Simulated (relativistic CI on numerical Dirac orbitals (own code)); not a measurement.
**Electric-dipole transitions in Ac14+**

Computed by Dirac-Coulomb-Breit CI, separate exchange-only KLI orbitals for each configuration, a model potential for QED, unscaled Slater integrals (own radial code, finite nucleus).

CI space (outside the closed core [Kr] 4d10 4f14): 5s2.5p6.5d7, 5s2.5p6.5d6.5f, 5s2.5p5.5d8, 5s2.5p6.5d6.6s, 5s2.5p6.5d6.6p, 5s2.5p6.5d6.5g, 5s.5p6.5d8, 5s2.5p5.5d7.5f, 5s2.5p6.5d5.5f.6s, 5s2.5p6.5d5.6s.6p, 5s2.5p6.5d6.6d, 5s2.5p6.5d6.7s, 5s2.5p5.5d7.5g, 5s2.5p5.5d7.6s, 5s.5p6.5d7.5f, 5s2.5p6.5d6.7p, 5s2.5p6.5d6.6f, 5s2.5p6.5d6.8s, 5s2.5p6.5d6.8p, 5s2.5p6.5d6.7f, 5s2.5p6.5d5.6s2, 5s2.5p6.5d4.5f.6s2, 5s2.5p6.5d4.6s2.6p, 5s2.5p6.5d4.5g.6s2, 5p6.5d9, 5p5.5d10, 5p6.5d8.6s, 5p5.5d9.6s. Double excitations out of closed p, d and f shells are left out; levels of such configurations are missing from the list, as are those of other unlisted configurations, and high levels can miss mixing partners. These lack a partner that the ground configuration has and come out too high: 5s2.5p5.5d7.5f, 5s2.5p5.5d7.5g.

```
λ vac (nm)                        Lower                          Upper   A (s⁻¹)  E lower (eV)  E upper (eV)
    11.482       5s2.5p6.5d7 2G_9/2 [5]   5s2.5p6.5d6.6p 2F°_7/2 [388]  5.43e+10         7.962       115.945
    11.530       5s2.5p6.5d7 4F_9/2 [1]   5s2.5p6.5d6.6p 4D°_7/2 [217]  5.50e+10         0.000       107.529
    11.543       5s2.5p6.5d7 4F_7/2 [4]   5s2.5p6.5d6.6p 4D°_7/2 [346]  5.00e+10         6.257       113.663
    11.552       5s2.5p6.5d7 4F_9/2 [1]   5s2.5p6.5d6.5f 2G°_7/2 [212]  3.69e+10         0.000       107.323
    11.612       5s2.5p6.5d7 2G_9/2 [5]   5s2.5p6.5d6.6p 2G°_9/2 [369]  5.63e+10         7.962       114.736
    11.638      5s2.5p6.5d7 2H_11/2 [9]  5s2.5p6.5d6.6p 2H°_11/2 [392]  1.00e+11         9.553       116.085
    11.657       5s2.5p6.5d7 4F_9/2 [1]   5s2.5p6.5d6.6p 4F°_9/2 [197]  3.34e+10         0.000       106.360
    11.668       5s2.5p6.5d7 4F_9/2 [1]   5s2.5p6.5d6.6p 6D°_9/2 [194]  3.06e+10         0.000       106.261
    11.760       5s2.5p6.5d7 2D_5/2 [3]   5s2.5p6.5d6.6p 2D°_5/2 [251]  5.17e+10         3.842       109.267
    12.181       5s2.5p6.5d7 4F_9/2 [1]  5s2.5p6.5d6.6p 4G°_11/2 [133]  5.50e+10         0.000       101.787
    12.252       5s2.5p6.5d7 2G_9/2 [5]  5s2.5p6.5d6.6p 2H°_11/2 [249]  3.25e+10         7.962       109.156
    12.266       5s2.5p6.5d7 4F_9/2 [1]   5s2.5p6.5d6.6p 4F°_9/2 [127]  4.40e+10         0.000       101.083
    12.266       5s2.5p6.5d7 2D_5/2 [3]   5s2.5p6.5d6.6p 2F°_7/2 [174]  3.78e+10         3.842       104.921
    12.513       5s2.5p6.5d7 4F_9/2 [1]   5s2.5p6.5d6.6p 4D°_7/2 [110]  3.11e+10         0.000        99.086
    34.535   5s2.5p6.5d6.6s 6D_9/2 [20]  5s2.5p6.5d6.6p 6F°_11/2 [198]  2.04e+10        70.666       106.567
    34.705   5s2.5p6.5d6.6s 6D_9/2 [26]  5s2.5p6.5d6.6p 6F°_11/2 [331]  1.20e+10        77.373       113.098
    34.804  5s2.5p6.5d6.6s 2H_11/2 [34]  5s2.5p6.5d6.6p 2H°_11/2 [392]  1.27e+10        80.461       116.085
    34.821   5s2.5p6.5d6.6s 4P_5/2 [22]   5s2.5p6.5d6.6p 4D°_7/2 [230]  1.70e+10        72.589       108.195
    34.933   5s2.5p6.5d6.6s 6D_7/2 [25]   5s2.5p6.5d6.6p 6F°_9/2 [297]  1.46e+10        76.153       111.645
    35.295  5s2.5p6.5d6.6s 4H_13/2 [32]  5s2.5p6.5d6.6p 4I°_15/2 [360]  1.78e+10        79.173       114.301
```

Terms are leading LS components. Brackets give the number of a level in order of energy, since labels repeat. The list gives strong lines, with weight on those to low levels, without lines whose two gauges differ by over a factor of 2.5, among the lowest 400 of 7862 levels, so that lines to higher ones, which can be the strongest, are missing. Levels whose partners in the same complex of configurations lie outside the list can be far off, and so can their lines. Rates are taken at the computed energies, electric ones in the length gauge.

At this charge energies of transitions that change n are usually good to better than 1 %, and those within a shell (Δn = 0) to a few per cent. Terms inside the open d or f shell come out 10 to 20 % too wide with unscaled integrals. Levels and lines within the n = 5 or 6 shells can be off by up to 10 % or somewhat more, and those that change n by about 2 %, since core polarisation is missing.

LS names give the leading component of a level, which can be under half, so a name can repeat, a term be missing and a line seem to break the LS rules.

Cost: the run behind this needed 9.9 s of wall time on one thread of Arm Neoverse V1. The host was shared with other jobs.
